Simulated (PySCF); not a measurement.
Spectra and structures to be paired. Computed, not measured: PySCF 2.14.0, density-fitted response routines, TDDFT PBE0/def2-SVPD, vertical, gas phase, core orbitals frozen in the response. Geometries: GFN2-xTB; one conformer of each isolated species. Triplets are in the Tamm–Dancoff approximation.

A. `FCO/C(F)=C/C(F)(F)F`
B. `FCC(F)(F)[C@@]1(F)O[C@H]1F`
C. `FC(F)O/C=C/C(F)(F)F`
D. `COc1ccccc1N`

Lowest singlet levels (six at most, fewer where fewer were computed) with oscillator strengths:

1. 172 nm (f 0.351); 157 nm (f 0.050); 155 nm (f 0.005); 145 nm (f 0.003); 144 nm (f 0.001); 138 nm (f 0.002); T1 4.41 eV
2. 257 nm (f 0.065); 231 nm (f 0.009); 225 nm (f 0.126); 218 nm (f 0.002); 210 nm (f 0.003); 194 nm (f 0.245); T1 3.77 eV
3. 143 nm (f 0.042); 139 nm (f 0.008); 138 nm (f 0.029); 135 nm (f 0.012); 130 nm (f 0.008); 130 nm (f 0.010); T1 7.93 eV
4. 182 nm (f 0.025); 174 nm (f 0.542); 162 nm (f 0.000); 152 nm (f 0.002); 150 nm (f 0.000); 145 nm (f 0.010); T1 4.40 eV

Question: Match each spectrum to its molecule.

Answer: 1 = C, 2 = D, 3 = B, 4 = A.
- A: S1 at 6.82 eV, HOMO→LUMO+1 (94%); Löwdin shares by element: HOMO carbon 57% or more, oxygen 20%, fluorine 6% or more (atoms not listed hold the other 18%); LUMO carbon 58% or more, oxygen 11%, fluorine 9% or more (atoms not listed hold the other 22%); HOMO -7.90 and LUMO -0.40 eV; point group Cs, 2 of its 6 listed states under f = 0.0005.
- B: S1 at 8.68 eV, HOMO→LUMO (71%), HOMO→LUMO+2 (12%), HOMO→LUMO+1 (9%); Löwdin shares by element: HOMO carbon 40% or more, oxygen 19%, fluorine 16% or more (atoms not listed hold the other 24%); LUMO carbon 26% or more, fluorine 23% or more (atoms not listed hold the other 50%); HOMO -9.47 and LUMO 0.46 eV.
- C: S1 at 7.20 eV, HOMO→LUMO (94%); Löwdin shares by element: HOMO carbon 62% or more, oxygen 21% (atoms not listed hold the other 17%); LUMO carbon 64% or more, oxygen 11%, hydrogen 5% or more (atoms not listed hold the other 20%); HOMO -8.50 and LUMO -0.88 eV.
- D: S1 at 4.83 eV, HOMO→LUMO (84%), HOMO-1→LUMO+1 (12%); Löwdin shares by element: HOMO carbon 41% or more, nitrogen 23% (atoms not listed hold the other 36%); LUMO carbon 64% or more (atoms not listed hold the other 36%); HOMO -5.63 and LUMO 0.17 eV.

Without π bonds the low states are Rydberg-like; a valence basis with one diffuse set may place them up to an eV too high.

Time and hardware: 4 timed runs behind this (TDDFT PBE0/def2-SVPD; inputs of 13 to 18 atoms) took 1.8 to 2.1 min of wall time each, on one thread of Arm Neoverse N1. The hosts were shared, so the times are rough.
